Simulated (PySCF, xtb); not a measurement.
Al(F)2(OH)(NH3) (AlF₂H₄NO), SMILES N.[OH][Al]([F])[F] (of its parts, which are bonded in the computed structure), neutral, multiplicity 1.

GFN2-xTB in xtb at its own geometry gives an orbital gap of 8.53 eV and a dipole moment of 6.14 D.

The structure is a stationary point at r2SCAN-D4/def2-SVP. One conformer was computed; it need not be the lowest.

Task: What does PySCF with PBE0/def2-TZVP give? (The exact figures need the calculation; the answer reports its results.)

Result: gap 8.28 eV (levels -8.52 and -0.24 eV), dipole 4.92 D.
